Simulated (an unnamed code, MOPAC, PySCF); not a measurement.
Dimer: H2O (SMILES O) (first 3 atoms) with CHF3 (SMILES FC(F)F); geometry from B3LYP-D3(BJ)/def2-TZVP, rigid monomers moved along the line of their centres of mass till O1···H8 is 3.93 Å.
(charge 0, multiplicity 1):
```xyz
8

O      0.2083    -0.0571     0.0333
H      0.3308     0.7735    -0.4386
H      0.6940    -0.7178    -0.4716
F      0.6354     1.1283     5.4159
C      0.2439    -0.1020     5.0384
F     -0.8794    -0.4057     5.7103
F      1.1992    -0.9736     5.4087
H      0.0837    -0.1409     3.9619
```

Monomers are frozen at their geometry in the pair; levels with a basis set take the counterpoise correction. Rows marked so take none.

Cores are frozen in the correlated methods. CBS: X⁻³ extrapolation of the correlation energy, Hartree–Fock from the larger set. Rows in 3-21G, 6-31G*, STO-3G carry no dispersion term and start afresh at each structure (6-31G* with six Cartesian d functions). MP2/6-31G* freezes PySCF's default core. The state that AM1, PM6 reach isn't checked.

Programs: the unnamed code with Gaussian orbitals; MOPAC for AM1, PM6 (differences of heats of formation); PySCF for 3-21G rows, 6-31G* rows, STO-3G rows, the dispersion terms.

Other levels give for the interaction energy: PBE/def2-TZVPPD -40.5; B3LYP/def2-TZVPPD -40.3; B3LYP-D3(BJ)/def2-TZVPPD -44.1; wB97M-V/def2-TZVPPD -45.7; MP2/CBS(aug-cc-pVDZ, aug-cc-pVTZ) + ΔCCSD(T)/aug-cc-pVDZ -45.8 meV.

Common cheap choices:

| level | interaction energy (meV) | less -45.8 (MP2/CBS(aug-cc-pVDZ, aug-cc-pVTZ) + ΔCCSD(T)/aug-cc-pVDZ) |
|---|---|---|
| AM1 | -34.1 | 11.8 |
| PM6 | -37.2 | 8.6 |
| HF/STO-3G (no counterpoise) | -24.2 | 21.6 |
| HF/6-31G* | -52.3 | -6.5 |
| BP86/6-31G* (no counterpoise) | -39.0 | 6.8 |
| B3LYP/3-21G (no counterpoise) | -46.2 | -0.4 |
| MP2/6-31G* | -46.4 | -0.6 |
| MP2/6-31G* (no counterpoise) | -50.1 | -4.2 |
